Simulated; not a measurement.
```yaml
crystal:
  periodic: [false, false, false]
  atoms:
    - {symbol: Cu, position_ang: [0.914522, -1.187266, -0.565812]}
    - {symbol: N, position_ang: [-0.137429, -2.857168, -1.036114]}
    - {symbol: Cl, position_ang: [2.511048, 0.210767, -1.303089]}
    - {symbol: Cu, position_ang: [0.893532, 1.276187, 0.366228]}
    - {symbol: N, position_ang: [2.282165, 0.900476, 1.799661]}
    - {symbol: Cl, position_ang: [0.822117, -1.966404, 1.872598]}
    - {symbol: Cu, position_ang: [-0.751836, -0.453729, 1.338967]}
    - {symbol: N, position_ang: [-1.947112, 0.991485, 2.121001]}
    - {symbol: Cl, position_ang: [-2.647145, -0.981249, -0.293313]}
    - {symbol: Cu, position_ang: [-1.060320, 0.366202, -1.143825]}
    - {symbol: N, position_ang: [-0.196838, 0.964224, -2.883292]}
    - {symbol: Cl, position_ang: [-0.687213, 2.739189, -0.276763]}
    - {symbol: H, position_ang: [0.033833, -3.539855, -0.283641]}
    - {symbol: H, position_ang: [-1.131012, -2.563606, -0.954546]}
    - {symbol: H, position_ang: [-0.012956, -3.334141, -1.938486]}
    - {symbol: H, position_ang: [3.188828, 0.818350, 1.317462]}
    - {symbol: H, position_ang: [2.041438, -0.048547, 2.147117]}
    - {symbol: H, position_ang: [2.401570, 1.523495, 2.608370]}
    - {symbol: H, position_ang: [-1.903023, 1.244163, 3.116456]}
    - {symbol: H, position_ang: [-2.918027, 0.729976, 1.897274]}
    - {symbol: H, position_ang: [-1.727729, 1.836594, 1.557903]}
    - {symbol: H, position_ang: [0.815584, 0.777896, -2.742116]}
    - {symbol: H, position_ang: [-0.305566, 1.987738, -2.933852]}
    - {symbol: H, position_ang: [-0.478431, 0.565222, -3.788179]}
basis:
  gaussian: {orbitals: def2-TZVP, initial_orbitals: start.molden}
hamiltonian: {xc: pbe0, dispersion: d4}
scf: {omitted_lower_state_checks: [starts]}
output: {forces: true, orbitals: {seedname: orbitals}}
```

The file start.molden holds the orbitals of an earlier run on this structure, at another level or in another basis.

```sh
$ dft run in.yaml --threads 4 --pin off --events-out ev --progress --plain --max-ram 6963MiB
```

Question: Does this run fit into the memory that it is given?

Answer: No. It has 524 basis functions, and the program plans for 8 GiB where 7 GiB are given.

Run time: the PBE0-D4/def2-TZVP single point behind this (24 atoms in its input) lasted 19 s of wall time on 4 threads of Arm Neoverse V1. The host was shared, so the time is rough. The program was a development build.
